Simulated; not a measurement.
Problem. These are the eigenvalues of the occupied orbitals of an atom or ion with whole-number occupations (eV). Calculated with a radial shooting solver on a logarithmic mesh with Libxc functionals: scalar-relativistic Kohn-Sham, PBE, spin-unpolarised, spherical densities, point nucleus.

orbital  eigenvalue
1s        -108233.0
2s        -20872.51
2p        -17695.51
3s        -6007.483
3p        -5116.883
3d        -4311.162
4s        -2241.084
4p        -1940.645
4d        -1630.116
4f        -1305.193

Which element is it, and in what charge state? The configuration may be excited.

Solution. Z = 89, actinium, charge +33: Ac33+ in [Kr] 4d10 4f10. The list shows which subshells hold electrons but not how many an open one holds; the 1s level, -3977.5 hartree, gives Z - s = 89.2 by -(Z - s)^2/2, which with screening and relativity narrows Z to a few neighbours, and the depths of the outer levels then fix element, charge and occupations together.

Cost: the run behind this needed 0.13 s of wall time on one thread (processor not recorded).
